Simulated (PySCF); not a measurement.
This PySCF input asks for the NMR shieldings of SMILES N[C@@H]1CCN([SiH2]O)C1, C4H12N2OSi; the geometry comes from GFN2-xTB.

```python
import basis_set_exchange as bse
import numpy as np
from pyscf import gto, dft
from pyscf.prop import nmr

atoms = """
N    -2.195288    1.232922    0.877839
C    -1.148113    0.777107   -0.021886
C    -1.399985   -0.676779   -0.468766
C    -0.249288   -1.465753    0.170067
N     0.837337   -0.519123    0.277607
Si    2.136048   -0.498918   -0.852389
O     3.225769    0.604988   -0.367847
C     0.200263    0.697372    0.728204
H    -1.979152    2.161475    1.224984
H    -3.082596    1.284436    0.388453
H    -1.039541    1.426827   -0.907883
H    -1.355367   -0.758201   -1.554344
H    -2.371348   -1.025410   -0.124723
H    -0.536957   -1.787930    1.177946
H     0.045081   -2.336732   -0.411122
H     2.652021   -1.867200   -0.813239
H     1.887314   -0.014351   -2.209750
H     3.549725    0.595492    0.528813
H    -0.018078    0.617586    1.801127
H     0.837008    1.562870    0.553875
"""
names = dict.fromkeys(["N", "C", "Si", "O", "H"], "pcSseg-1")
basis = {el: gto.basis.parse(bse.get_basis(n, elements=[el], fmt="nwchem")) for el, n in names.items()}
mol = gto.M(atom=atoms, basis=basis, charge=0, verbose=0)
mf = dft.RKS(mol, xc="PBE0")
mf.grids.level = 2
mf.grids.alignment = dft.numint.BLKSIZE   # the property module wants whole blocks of grid points
mf.conv_tol = 1e-9
mf.kernel()

calc = nmr.RKS(mf)   # GIAO
C = mf.mo_coeff
Co = C[:, mf.mo_occ > 0]
resp = mf.gen_response(singlet=True, hermi=2)
def vind(x):   # induced exchange potential for any number of trial vectors
    d = np.einsum("pi,xij,qj->xpq", C, 2 * x.reshape(-1, C.shape[1], Co.shape[1]), Co, optimize=True)
    return np.einsum("xpq,pi,qj->xij", resp(d - d.transpose(0, 2, 1)), C, Co, optimize=True).ravel()
mo1, _ = nmr.rhf.solve_mo1(calc, with_cphf=vind)
sigma = calc.kernel(mo1)
for i, s in enumerate(sigma):   # ppm
    print("%2d %-2s %9.2f" % (i, mol.atom_pure_symbol(i), np.trace(s) / 3))
```

Problem. Give the expected output.

Solution. 
```
 0 N     217.71
 1 C     131.41
 2 C     145.93
 3 C     138.84
 4 N     199.49
 5 Si    381.06
 6 O     303.40
 7 C     128.16
 8 H      31.23
 9 H      30.82
10 H      27.92
11 H      29.93
12 H      30.35
13 H      28.55
14 H      28.59
15 H      26.84
16 H      26.91
17 H      30.42
18 H      29.16
19 H      27.97
```

These numbers come from an equivalent density-fitted implementation of the same equations, which agrees with the script to about 0.01 ppm for H and up to a few tenths of a ppm for heavy atoms, so last digits may differ.

Problem. Turn these shieldings into chemical shifts. Shifts are taken against calculated references (same method and geometry level): NH3 for 15N (σref 267.73); 13C (σref 186.93) and 29Si (σref 349.16) and 1H (σref 31.72) vs TMS; H2O for 17O (σref 336.08).

Solution. Averaging equivalent atoms: N 4: 68.2; N 0: 50.0; C 7: 58.8; C 1: 55.5; C 3: 48.1; C 2: 41.0; Si 5: -31.9; O 6: 32.7; H 15: 4.88; H 16: 4.81; H 10: 3.80; H 19: 3.74; H 13: 3.16; H 14: 3.13; H 18: 2.56; H 11: 1.79; H 12: 1.37; H 17: 1.30; H 8/9: 0.69 ppm. Experimental scales use liquid or dissolved standards, which lie at an offset from isolated NH3 (liquid NH3: subtract about 20 ppm) and H2O (liquid H2O: subtract about 36 ppm).

Size and cost of the density-fitted run: 203 basis functions, 32 s wall time on 1 thread of an Arm Neoverse V2, shared host; peak memory 0.92 GiB.
